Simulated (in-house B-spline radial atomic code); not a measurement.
Spin-orbit splittings of orbital energies (j = l + 1/2 less j = l - 1/2) and ratios of mean radii (lower j over upper j) along the 91-electron series, configuration [Rn] 5f5. Computed with a radial B-spline atomic code at the basis-set limit: Dirac-Hartree-Fock, average of the configuration, finite nuclei.

For ions that NIST doesn't list, the configuration is carried over from the isoelectronic series.

| ion | Z | splitting of 6p (eV) | radius ratio of 6p | splitting of 5p (eV) | radius ratio of 5p | splitting of 5f (eV) | radius ratio of 5f |
| --- | --- | --- | --- | --- | --- | --- | --- |
| Db14+ | 105 | 40.181 | 0.88703 | 141.86 | 0.87724 | 4.5399 | 0.98465 |
| Sg15+ | 106 | 44.082 | 0.88584 | 151.86 | 0.87491 | 4.9753 | 0.98466 |
| Bh16+ | 107 | 48.253 | 0.8845 | 162.46 | 0.87251 | 5.4337 | 0.98463 |
| Hs17+ | 108 | 52.71 | 0.883 | 173.72 | 0.87002 | 5.9157 | 0.98459 |
| Mt18+ | 109 | 57.465 | 0.88138 | 185.66 | 0.86745 | 6.4223 | 0.98452 |
| Ds19+ | 110 | 62.542 | 0.87963 | 198.32 | 0.86479 | 6.9541 | 0.98444 |
| Rg20+ | 111 | 67.961 | 0.87775 | 211.76 | 0.86204 | 7.5119 | 0.98434 |
| Cn21+ | 112 | 73.738 | 0.87574 | 226.02 | 0.85919 | 8.0964 | 0.98423 |
| Fl23+ | 114 | 86.468 | 0.87137 | 257.18 | 0.8532 | 9.3487 | 0.98398 |
| Mc24+ | 115 | 93.471 | 0.869 | 274.2 | 0.85004 | 10.018 | 0.98384 |
| Lv25+ | 116 | 100.93 | 0.86652 | 292.26 | 0.84678 | 10.717 | 0.98369 |
| Ts26+ | 117 | 108.89 | 0.86391 | 311.43 | 0.8434 | 11.447 | 0.98353 |
| Og27+ | 118 | 117.36 | 0.86118 | 331.78 | 0.8399 | 12.208 | 0.98336 |

With what power of Z does the column «splitting of 5p (eV)» change over this range?

A fit of the logarithm of its size against log Z from Z = 105 to 118 has slope 7.27. An unscreened hydrogenic electron would give 4 at low Z; screening makes the apparent power larger near the neutral end, and relativity raises it again at high Z.

Time and hardware: 13 timed runs behind this needed 0.88 to 2.5 s of wall time each (median 1.3 s), on one thread (processor not recorded).
